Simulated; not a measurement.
Calculated with an electronic-structure code (gas phase, PBE0-D4/def2-TZVP geometries, no zero-point term in ΔE). CCSD(T)/CBS adds triple-zeta CCSD(T) − MP2 to the extrapolated MP2 energy (def2 sets, frozen cores). Functionals use def2-TZVPP. B3LYP here is the variant with VWN-RPA as its local correlation; programs differ in this. For Se outer-core shells are correlated without core-valence functions, which leaves a few kJ/mol of doubt a bond. Scalar relativity is left out up to krypton. Each species was taken in one conformer, which may not be the lowest.

Reaction (formal exchange of groups at a C–O bond): `CO[SiH](F)[Se]C` + `CCCCl` → `CCC(C)Cl` + `C[Se][SiH](O)F`

```csv
level,ΔE (kJ/mol),difference from CCSD(T)/CBS
PBE-D4,-68.5,4.8
r2SCAN-D4,-70.8,2.5
PBE0-D4,-69.6,3.7
B3LYP-D4,-63.2,10.1
ωB97X-V,-67.0,6.3
ωB97M-V,-70.7,2.6
B2PLYP,-66.8,6.5
PBE,-67.2,6.1
r2SCAN,-70.5,2.8
PBE0,-68.6,4.7
B3LYP,-61.1,12.2
HF/def2-TZVPP,-56.1,17.2
MP2/def2-TZVPP,-78.3,-5.0
SCS-MP2/def2-TZVPP,-71.3,2.0
CCSD/def2-TZVPP,-69.6,3.7
CCSD(T)/def2-TZVPP,-71.4,1.9
HF/def2-QZVPP,-55.2,18.1
MP2/def2-QZVPP,-79.1,-5.8
SCS-MP2/def2-QZVPP,-72.1,1.2
HF/CBS(def2),-55.1,18.2
MP2/CBS(def2),-80.2,-6.9
CCSD/CBS(def2),-71.5,1.8
CCSD(T)/CBS,-73.3,0
```

Largest T1 diagnostic among the species: 0.011.

In def2-TZVPP, CCSD(T) changes the Hartree–Fock value by −15.3 kJ/mol (the triples alone add −1.8 kJ/mol) and MP2 changes it by −22.2 kJ/mol.

CCSD(T)/CBS has its own doubt, a few kJ/mol and more with outer-core shells, so smaller differences from it don't rank the levels.

Wall times of runs on species here (10 to 14 atoms): PBE-D4/def2-TZVPP single point (4 runs), 2.4 to 3.8 s each on 2 to 4 threads, plus one NVIDIA H100 GPU for one of the runs; CCSD(T)/def2-TZVPP single point (4 runs), 12 s to 7.6 min each on 2 to 4 threads, plus one NVIDIA H100 GPU for one of the runs. They ran on various AMD EPYC and Arm Neoverse processors. The hosts and some GPUs were shared, and the program was a development build.
